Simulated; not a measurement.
# Nudged elastic band run: C₃H₁₂AlNSi

The input (input.yaml):

```yaml
crystal:
  periodic: [false, false, false]
  atoms:
    - { symbol: C, position_ang: [-0.245829, -2.272664, -0.454259] }
    - { symbol: Al, position_ang: [0.334055, -0.366242, -0.353861] }
    - { symbol: C, position_ang: [2.270927, 0.097452, -0.476201] }
    - { symbol: C, position_ang: [-0.993662, 1.039255, -1.075045] }
    - { symbol: Si, position_ang: [-1.459442, 1.578404, 0.660246] }
    - { symbol: "N", position_ang: [-0.314487, 0.341433, 1.534491] }
    - { symbol: H, position_ang: [-1.314172, -2.40177, -0.228742] }
    - { symbol: H, position_ang: [-0.081962, -2.679296, -1.462552] }
    - { symbol: H, position_ang: [0.321052, -2.907274, 0.242156] }
    - { symbol: H, position_ang: [2.46459, 1.16052, -0.275299] }
    - { symbol: H, position_ang: [2.875401, -0.489704, 0.229815] }
    - { symbol: H, position_ang: [2.662163, -0.112452, -1.481589] }
    - { symbol: H, position_ang: [-0.529717, 1.830493, -1.672315] }
    - { symbol: H, position_ang: [-1.828093, 0.615535, -1.6429] }
    - { symbol: H, position_ang: [-2.83774, 1.27835, 1.179221] }
    - { symbol: H, position_ang: [-1.019777, 2.93046, 1.147099] }
    - { symbol: H, position_ang: [-0.778077, -0.377418, 2.089599] }
    - { symbol: H, position_ang: [0.437471, 0.745919, 2.091737] }
magnetization:
  spin_polarized: true
basis:
  gaussian: { orbitals: "6-31G" }
hamiltonian:
  xc: b3lyp
neb:
  order_check: false
  images: 7
  f_tol: 0.05
  max_iterations: 22
  final_atoms:
    - { symbol: C, position_ang: [0.64206508, -3.36485666, 0.0385289] }
    - { symbol: Al, position_ang: [0.55573057, 1.14096913, -0.58118183] }
    - { symbol: C, position_ang: [2.12291629, 0.33772982, -1.04097728] }
    - { symbol: C, position_ang: [-0.95015967, 2.4731443, -0.87901529] }
    - { symbol: Si, position_ang: [-1.80316749, 1.93358881, 0.71486599] }
    - { symbol: "N", position_ang: [-0.52628297, 0.57626407, 1.10212783] }
    - { symbol: H, position_ang: [-0.19253515, -3.19107214, 0.72673293] }
    - { symbol: H, position_ang: [0.32375114, -4.06457651, -0.73959455] }
    - { symbol: H, position_ang: [1.47989573, -3.79755224, 0.59142968] }
    - { symbol: H, position_ang: [2.71239263, 0.61196426, -1.91494961] }
    - { symbol: H, position_ang: [0.95319443, -2.42558188, -0.42885539] }
    - { symbol: H, position_ang: [2.58381853, -0.44038948, -0.43109255] }
    - { symbol: H, position_ang: [-0.63118683, 3.52025129, -0.88103162] }
    - { symbol: H, position_ang: [-1.54119915, 2.28696692, -1.78175943] }
    - { symbol: H, position_ang: [-3.13673267, 1.24781585, 0.63825789] }
    - { symbol: H, position_ang: [-1.75442514, 2.86644531, 1.88988345] }
    - { symbol: H, position_ang: [-0.86320306, -0.38694398, 1.05063315] }
    - { symbol: H, position_ang: [-0.01217127, 0.68683414, 1.97759872] }
  initial_path:
    images:
      - { positions_ang: [[-0.245829, -2.272664, -0.454259], [0.334055, -0.366242, -0.353861], [2.270927, 0.097452, -0.476201], [-0.993662, 1.039255, -1.075045], [-1.459442, 1.578404, 0.660246], [-0.314487, 0.341433, 1.534491], [-1.314172, -2.40177, -0.228742], [-0.081962, -2.679296, -1.462552], [0.321052, -2.907274, 0.242156], [2.46459, 1.16052, -0.275299], [2.875401, -0.489704, 0.229815], [2.662163, -0.112452, -1.481589], [-0.529717, 1.830493, -1.672315], [-1.828093, 0.615535, -1.6429], [-2.83774, 1.27835, 1.179221], [-1.019777, 2.93046, 1.147099], [-0.778077, -0.377418, 2.089599], [0.437471, 0.745919, 2.091737]] }
      - { positions_ang: [[-0.04810055, -2.24218745, -0.32654679], [0.44732811, -0.34996964, -0.44869758], [2.33614364, 0.11763853, -0.73527578], [-0.89745221, 1.04294344, -0.99109972], [-1.39094832, 1.54283282, 0.74435348], [-0.7043721, 0.25749257, 1.6006202], [-1.11631124, -2.34836879, -0.06954596], [0.11805855, -2.7237672, -1.28273078], [0.53993835, -2.74193775, 0.41416076], [2.59408186, 1.13219474, -0.43699433], [2.66491493, -0.75318459, -0.12695719], [2.61232994, 0.02845115, -1.74877214], [-0.49147106, 1.87063683, -1.56821391], [-1.76603063, 0.62292278, -1.55136936], [-2.6795958, 1.58153534, 1.13295306], [-0.7680127, 2.68376414, 1.30782374], [-1.26066191, -0.34592955, 1.87966202], [-0.22713785, 0.63593363, 2.25823129]] }
      - { positions_ang: [[0.1496279, -2.2117109, -0.19883458], [0.56060121, -0.33369729, -0.54353416], [2.40136028, 0.13782506, -0.99435056], [-0.80124243, 1.04663188, -0.90715444], [-1.32245464, 1.50726164, 0.82846097], [-1.09425721, 0.17355214, 1.6667494], [-0.91845047, -2.29496759, 0.08965008], [0.31807911, -2.7682384, -1.10290957], [0.7588247, -2.5766015, 0.58616551], [2.72357372, 1.10386947, -0.59868967], [2.45442885, -1.01666518, -0.48372939], [2.56249687, 0.16935431, -2.01595527], [-0.45322513, 1.91078066, -1.46411283], [-1.70396825, 0.63031055, -1.45983872], [-2.5214516, 1.88472068, 1.08668511], [-0.51624839, 2.43706829, 1.46854849], [-1.74324682, -0.31444109, 1.66972504], [-0.89174669, 0.52594826, 2.42472558]] }
      - { positions_ang: [[0.34735635, -2.18123434, -0.07112238], [0.67387432, -0.31742493, -0.63837073], [2.46657692, 0.15801159, -1.25342534], [-0.70503264, 1.05032032, -0.82320916], [-1.25396097, 1.47169046, 0.91256845], [-1.48414231, 0.08961171, 1.7328786], [-0.72058971, -2.24156638, 0.24884613], [0.51809966, -2.8127096, -0.92308835], [0.97771105, -2.41126525, 0.75817027], [2.85306559, 1.07554421, -0.760385], [2.24394278, -1.28014577, -0.84050158], [2.51266381, 0.31025746, -2.28313841], [-0.41497919, 1.9509245, -1.36001174], [-1.64190588, 0.63769833, -1.36830807], [-2.3633074, 2.18790601, 1.04041717], [-0.26448409, 2.19037243, 1.62927323], [-2.22583174, -0.28295264, 1.45978806], [-1.55635554, 0.4159629, 2.59121987]] }
      - { positions_ang: [[0.5450848, -2.15075779, 0.05658983], [0.78714742, -0.30115258, -0.73320731], [2.53179356, 0.17819812, -1.51250012], [-0.60882285, 1.05400876, -0.73926388], [-1.18546729, 1.43611928, 0.99667593], [-1.87402741, 0.00567128, 1.7990078], [-0.52272895, -2.18816517, 0.40804217], [0.71812021, -2.8571808, -0.74326714], [1.1965974, -2.245929, 0.93017502], [2.98255745, 1.04721894, -0.92208033], [2.0334567, -1.54362635, -1.19727377], [2.46283074, 0.45116061, -2.55032155], [-0.37673325, 1.99106833, -1.25591066], [-1.5798435, 0.6450861, -1.27677743], [-2.2051632, 2.49109135, 0.99414922], [-0.01271978, 1.94367658, 1.78999798], [-2.70841665, -0.25146418, 1.24985109], [-2.22096439, 0.30597753, 2.75771416]] }
      - { positions_ang: [[0.56932987, -2.45428251, 0.0520746], [0.72929321, 0.05937785, -0.69520094], [2.42957424, 0.21808104, -1.39461941], [-0.69415706, 1.40879265, -0.77420173], [-1.33989234, 1.56048666, 0.92622345], [-1.5370913, 0.14831947, 1.62478781], [-0.4401805, -2.43889192, 0.48771486], [0.61952795, -3.15902973, -0.74234899], [1.26742198, -2.63383481, 0.84548869], [2.91501624, 0.93840527, -1.17029765], [1.76339113, -1.76411524, -1.00516918], [2.49307769, 0.22827309, -2.0205143], [-0.44034665, 2.37336407, -1.1621909], [-1.57018241, 1.05555631, -1.40302293], [-2.43805557, 2.18027248, 0.90517639], [-0.44814612, 2.17436876, 1.81496935], [-2.24711325, -0.28533413, 1.2000466], [-1.66876611, 0.40119168, 2.5626853]] }
      - { positions_ang: [[0.59357494, -2.75780722, 0.04755937], [0.671439, 0.41990828, -0.65719457], [2.32735492, 0.25796397, -1.2767387], [-0.77949126, 1.76357653, -0.80913959], [-1.49431739, 1.68485404, 0.85577096], [-1.20015519, 0.29096767, 1.45056782], [-0.35763205, -2.68961866, 0.56738755], [0.52093568, -3.46087866, -0.74143084], [1.33824656, -3.02174062, 0.76080235], [2.84747504, 0.8295916, -1.41851497], [1.49332556, -1.98460412, -0.81306458], [2.52332464, 0.00538557, -1.49070705], [-0.50396004, 2.75565981, -1.06847114], [-1.56052133, 1.46602651, -1.52926843], [-2.67094794, 1.8694536, 0.81620356], [-0.88357246, 2.40506095, 1.83994072], [-1.78580985, -0.31920408, 1.15024212], [-1.11656783, 0.49640583, 2.36765644]] }
      - { positions_ang: [[0.61782001, -3.06133194, 0.04304413], [0.61358479, 0.7804387, -0.6191882], [2.22513561, 0.2978469, -1.15885799], [-0.86482546, 2.11836042, -0.84407744], [-1.64874244, 1.80922143, 0.78531848], [-0.86321908, 0.43361587, 1.27634782], [-0.2750836, -2.9403454, 0.64706024], [0.42234341, -3.76272758, -0.7405127], [1.40907114, -3.40964643, 0.67611602], [2.77993383, 0.72077793, -1.66673229], [1.22325999, -2.205093, -0.62095999], [2.55357158, -0.21750196, -0.9608998], [-0.56757344, 3.13795555, -0.97475138], [-1.55086024, 1.87649672, -1.65551393], [-2.9038403, 1.55863472, 0.72723072], [-1.3189988, 2.63575313, 1.86491209], [-1.32450646, -0.35307403, 1.10043764], [-0.56436955, 0.59161999, 2.17262758]] }
      - { positions_ang: [[0.64206508, -3.36485666, 0.0385289], [0.55573057, 1.14096913, -0.58118183], [2.12291629, 0.33772982, -1.04097728], [-0.95015967, 2.4731443, -0.87901529], [-1.80316749, 1.93358881, 0.71486599], [-0.52628297, 0.57626407, 1.10212783], [-0.19253515, -3.19107214, 0.72673293], [0.32375114, -4.06457651, -0.73959455], [1.47989573, -3.79755224, 0.59142968], [2.71239263, 0.61196426, -1.91494961], [0.95319443, -2.42558188, -0.42885539], [2.58381853, -0.44038948, -0.43109255], [-0.63118683, 3.52025129, -0.88103162], [-1.54119915, 2.28696692, -1.78175943], [-3.13673267, 1.24781585, 0.63825789], [-1.75442514, 2.86644531, 1.88988345], [-0.86320306, -0.38694398, 1.05063315], [-0.01217127, 0.68683414, 1.97759872]] }
```

Command:

```bash
$ dft run input.yaml --threads 2 --pin off --max-ram 3072MiB --backend cpu --events-out ev --progress --plain --runs-dir out
```

Output, in part (warnings, iteration lines):

```
NEB end point (image 0): max|allowed force component| = 1.664e-2 eV/Å (the criterion of neb.relax_end_points is 1.000e-2)
WARN: NEB end point (image 8): max|allowed force component| = 1.513e-1 eV/Å (the criterion of neb.relax_end_points is 1.000e-2). That is over neb.f_tol: it is no minimum, so the barrier can be far off. Relax it first
NEB iter   1: max|band force component| = 2.348e2 eV/Å  barrier→ = 67.5945 eV  barrier← = 65.2511 eV  Δτ_max = 0.2000 Å  (381 SCF iters)
NEB iter   2: max|band force component| = 3.754e1 eV/Å  barrier→ = 15.1848 eV  barrier← = 12.8414 eV  Δτ_max = 0.2000 Å  (276 SCF iters)
NEB iter   3: max|band force component| = 3.162e1 eV/Å  barrier→ = 10.0594 eV  barrier← = 7.7160 eV  Δτ_max = 0.2000 Å  (219 SCF iters)
NEB iter   4: max|band force component| = 1.971e1 eV/Å  barrier→ = 6.5693 eV  barrier← = 4.2258 eV  Δτ_max = 0.2000 Å  (218 SCF iters)
NEB iter   5: max|band force component| = 9.919e0 eV/Å  barrier→ = 4.8494 eV  barrier← = 2.5059 eV  Δτ_max = 0.2000 Å  (213 SCF iters)
NEB iter   6: max|band force component| = 8.134e0 eV/Å  barrier→ = 5.7329 eV  barrier← = 3.3895 eV  Δτ_max = 0.1013 Å  (206 SCF iters)
NEB iter   7: max|band force component| = 4.644e0 eV/Å  barrier→ = 4.8092 eV  barrier← = 2.4657 eV  Δτ_max = 0.1011 Å  (213 SCF iters)
NEB iter   8: max|band force component| = 3.512e0 eV/Å  barrier→ = 4.1840 eV  barrier← = 1.8405 eV  Δτ_max = 0.2000 Å  (209 SCF iters)
NEB iter   9: max|band force component| = 1.662e0 eV/Å  barrier→ = 5.2020 eV  barrier← = 2.8585 eV  Δτ_max = 0.2000 Å  (213 SCF iters)
NEB iter  10: max|band force component| = 3.406e0 eV/Å  barrier→ = 5.6608 eV  barrier← = 3.3173 eV  Δτ_max = 0.2000 Å  (316 SCF iters)
NEB iter  11: max|band force component| = 1.498e0 eV/Å  barrier→ = 6.1246 eV  barrier← = 3.7811 eV  Δτ_max = 0.1932 Å  (238 SCF iters)
NEB iter  12: max|band force component| = 1.640e0 eV/Å  barrier→ = 5.4707 eV  barrier← = 3.1272 eV  Δτ_max = 0.2000 Å  (246 SCF iters)
NEB iter  13: max|band force component| = 2.173e0 eV/Å  barrier→ = 4.4879 eV  barrier← = 2.1445 eV  Δτ_max = 0.2000 Å  (219 SCF iters)
NEB iter  14: max|band force component| = 1.497e0 eV/Å  barrier→ = 4.1446 eV  barrier← = 1.8011 eV  Δτ_max = 0.1015 Å  (230 SCF iters)
NEB iter  15: max|band force component| = 2.364e0 eV/Å  barrier→ = 3.8539 eV  barrier← = 1.5105 eV  Δτ_max = 0.0503 Å  (231 SCF iters)
NEB iter  16: max|band force component| = 6.762e-1 eV/Å  barrier→ = 3.7624 eV  barrier← = 1.4189 eV  Δτ_max = 0.1011 Å  (229 SCF iters)
NEB iter  17: max|band force component| = 3.962e-1 eV/Å  barrier→ = 3.5713 eV  barrier← = 1.2279 eV  CI = image 4  Δτ_max = 0.2000 Å  (204 SCF iters)
NEB iter  18: max|band force component| = 8.238e-1 eV/Å  barrier→ = 3.7255 eV  barrier← = 1.3821 eV  CI = image 4  Δτ_max = 0.1008 Å  (214 SCF iters)
NEB iter  19: max|band force component| = 8.597e-1 eV/Å  barrier→ = 3.8584 eV  barrier← = 1.5149 eV  CI = image 4  Δτ_max = 0.2000 Å  (210 SCF iters)
NEB iter  20: max|band force component| = 1.425e0 eV/Å  barrier→ = 4.2748 eV  barrier← = 1.9314 eV  CI = image 4  Δτ_max = 0.1011 Å  (224 SCF iters)
NEB iter  21: max|band force component| = 1.502e0 eV/Å  barrier→ = 4.4514 eV  barrier← = 2.1079 eV  CI = image 4  Δτ_max = 0.2000 Å  (226 SCF iters)
NEB iter  22: max|band force component| = 1.599e0 eV/Å  barrier→ = 4.7709 eV  barrier← = 2.4274 eV  CI = image 4  Δτ_max = 0.1997 Å  (314 SCF iters)
Error: NEB band did not converge after 22 iterations: max|band force component| = 1.60e0 eV/Å (threshold 5.0e-2); raise `neb.max_iterations` in a new run, which can start from the last band evaluated (`neb.initial_path`, with `crystal.atoms` and `neb.final_atoms` set to its first and last images), …
```

The run ended unconverged. The band didn't meet its force threshold, so its energies are provisional: the largest band force was still 1.60 eV/Å, and over the last iterations the top moved between 4.27 and 4.77 eV. Neighbouring images lie up to 1.7 Å apart, so the band is torn or far too coarse. The end points aren't both relaxed to the band's threshold either. The orbitals stay closed-shell, which can raise the energy where a bond breaks towards radicals; this wasn't checked here. Limits of this set-up: no polarisation functions.

Final band (atoms are numbered from 1 in the order of the input):

```
image  path coordinate (Å)  energy (eV)  C1–Al2 (Å)  C3–H11 (Å)  C1–H11 (Å)
    0                 0.00         0.00        2.00        1.10        3.66
    1                 1.57         0.11        1.99        1.10        3.30
    2                 3.14         0.65        2.03        1.10        2.69
    3                 4.71         3.27        2.57        1.10        1.96
    4                 6.27         4.77        3.69        1.36        1.31
    5                 8.02         3.33        4.03        2.48        1.09
    6                 9.74         2.93        3.73        2.55        1.09
    7                11.46         2.39        4.18        2.94        1.09
    8                13.18         2.34        4.55        3.06        1.09
```

Time of the run: 17 min on 2 threads of Intel(R) Xeon(R) Platinum 8488C (Sapphire Rapids), with other jobs on the host, peak memory 0.41 GiB.
